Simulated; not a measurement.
All-electron atom: Mt in [Rn] 5f14 6d6 7s2 7d1 (a chosen configuration; the ground configuration is not known).

Method: Dirac Kohn-Sham, AM05, spin-unpolarised, spherical densities, finite nucleus; open shells are shared between the two j in proportion to 2j + 1; Fermi nuclear charge, rms radius 6.02 fm (estimated from 0.836 A^(1/3) + 0.57 fm); computed with a radial shooting solver on a logarithmic mesh with Libxc functionals.

Energy parts (eV):
| part | energy |
|---|---|
| total | -1195402.29 |
| kinetic | 1655579.35 |
| electron-nucleus | -3263423.01 |
| Hartree | 429988.21 |
| exchange-correlation | -17546.84 |

Orbitals (lengths in bohr, moments of r in powers of bohr; r(max) is where P^2 peaks):
| orbital | occ. | eigenvalue (eV) | <1/r> | r(max) | <r> |
|---|---|---|---|---|---|
| 1s1/2 | 2 | -177671.7 | 173.5 | 0.005682 | 0.01035 |
| 2s1/2 | 2 | -35622.47 | 46.02 | 0.03653 | 0.04247 |
| 2p1/2 | 2 | -34674.26 | 46.49 | 0.02425 | 0.03321 |
| 2p3/2 | 4 | -25389.51 | 27.82 | 0.03573 | 0.04606 |
| 3s1/2 | 2 | -9468.547 | 16.24 | 0.1048 | 0.1121 |
| 3p1/2 | 2 | -9005.968 | 16.27 | 0.09549 | 0.1039 |
| 3p3/2 | 4 | -6775.752 | 11.29 | 0.1178 | 0.1268 |
| 3d3/2 | 4 | -6045.898 | 11.20 | 0.08922 | 0.1082 |
| 3d5/2 | 6 | -5651.239 | 10.41 | 0.09477 | 0.1145 |
| 4s1/2 | 2 | -2659.967 | 6.931 | 0.2320 | 0.2408 |
| 4p1/2 | 2 | -2435.547 | 6.852 | 0.2262 | 0.2364 |
| 4p3/2 | 4 | -1807.188 | 5.154 | 0.2674 | 0.2788 |
| 4d3/2 | 4 | -1455.566 | 4.988 | 0.2534 | 0.2704 |
| 4d5/2 | 6 | -1351.076 | 4.708 | 0.2642 | 0.2819 |
| 4f5/2 | 6 | -888.3733 | 4.492 | 0.2167 | 0.2616 |
| 4f7/2 | 8 | -857.9859 | 4.387 | 0.2213 | 0.2669 |
| 5s1/2 | 2 | -671.3059 | 3.195 | 0.4639 | 0.4792 |
| 5p1/2 | 2 | -572.5668 | 3.092 | 0.4689 | 0.4882 |
| 5p3/2 | 4 | -396.2701 | 2.431 | 0.5477 | 0.5732 |
| 5d3/2 | 4 | -252.0432 | 2.223 | 0.5689 | 0.6108 |
| 5d5/2 | 6 | -226.7125 | 2.106 | 0.5919 | 0.6373 |
| 5f5/2 | 6 | -59.4053 | 1.701 | 0.6495 | 0.7676 |
| 5f7/2 | 8 | -54.4784 | 1.656 | 0.6629 | 0.7871 |
| 6s1/2 | 2 | -118.6119 | 1.388 | 0.9345 | 1.002 |
| 6p1/2 | 2 | -84.7548 | 1.274 | 0.9875 | 1.079 |
| 6p3/2 | 4 | -50.9904 | 0.9896 | 1.188 | 1.322 |
| 6d3/2 | 2.4 | -13.9119 | 0.7183 | 1.468 | 1.799 |
| 6d5/2 | 3.6 | -11.4594 | 0.6650 | 1.561 | 1.934 |
| 7s1/2 | 2 | -13.5217 | 0.5062 | 2.211 | 2.523 |
| 7d3/2 | 0.4 | -0.7328 | 0.1117 | 9.649 | 10.49 |
| 7d5/2 | 0.6 | -0.7097 | 0.1086 | 9.774 | 10.73 |

The highest occupied level is 7d5/2 at -0.710 eV. Summed over all electrons, <r^2> = 198.1 bohr^2, which gives a Langevin (diamagnetic) susceptibility term of -157 x 10^-6 cm^3/mol. The electron density at the nucleus is 2.666e+07 e/bohr^3. The density falls to 0.001 e/bohr^3 at r = 4.28 bohr.

Cost: the run behind this took 0.24 s of wall time on one thread of AMD EPYC 7R43. The host was shared with other jobs, which can slow a run.
